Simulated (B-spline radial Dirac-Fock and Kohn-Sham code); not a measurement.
# What relativity does to the binding energies of Pu⁺

System: plutonium as Pu⁺, 1s2 2s2 2p6 3s2 3p6 3d10 4s2 4p6 4d10 4f14 5s2 5p6 5d10 5f6 6s2 6p6 7s1.

Both columns are ΔSCF binding energies of the configuration average from a radial B-spline solver: non-relativistic Hartree-Fock with a point nucleus, and Dirac-Fock with a finite nucleus and the Coulomb interaction alone, averaged over the two j levels with weights 2j+1.

| shell | Hartree-Fock (eV) | Dirac-Fock (eV) | shift (eV) | shift (%) |
| --- | --- | --- | --- | --- |
| 1s | 105662.0 | 122584.8 | +16922.80 | +16.02 |
| 2s | 18545.3 | 23234.0 | +4688.70 | +25.28 |
| 2p | 17929.4 | 19547.9 | +1618.51 | +9.03 |
| 3s | 4763.4 | 5974.0 | +1210.63 | +25.42 |
| 3p | 4461.5 | 4926.9 | +465.44 | +10.43 |
| 3d | 3903.5 | 3873.6 | -29.95 | -0.77 |
| 4s | 1250.2 | 1581.8 | +331.61 | +26.53 |
| 4p | 1108.7 | 1230.6 | +121.91 | +11.00 |
| 4d | 846.4 | 834.7 | -11.72 | -1.38 |
| 4f | 481.1 | 440.3 | -40.80 | -8.48 |
| 5s | 287.2 | 367.9 | +80.73 | +28.11 |
| 5p | 229.7 | 254.9 | +25.19 | +10.96 |
| 5d | 127.9 | 121.5 | -6.36 | -4.97 |
| 5f | 17.84 | 10.61 | -7.22 | -40.49 |
| 6p | 30.83 | 33.65 | +2.83 | +9.18 |
| 7s | 9.21 | 10.68 | +1.46 | +15.89 |

Relativity binds 1s, 2s, 2p, 3s, 3p, 4s, 4p, 5s, 5p, 6p, 7s more strongly, among those listed most of all 5s in relative terms, and 3d, 4d, 4f, 5d, 5f more weakly, because the contracted s and p shells screen the nucleus better.

Values without a named source are computed, but for edge energies of neutral atoms, which are taken from tables.
